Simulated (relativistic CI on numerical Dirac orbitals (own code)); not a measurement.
Input to a radial Dirac CI calculation:

```
atom Cn  Z=112  charge=110  electrons=2
nucleus A=285  rms_radius_fm=6.0716
hamiltonian dirac-coulomb  breit=on  qed=on  c_scale=1
orbitals kli  potential=per-configuration
slater_scale 1
correlation none
mixing on
configurations
  1s2
  1s 2p
  1p 2p
  1s 1p
end
```

Q: How did the run end?

A: The self-consistent field of one configuration failed: SCF of 1p 2p ended with code -1.
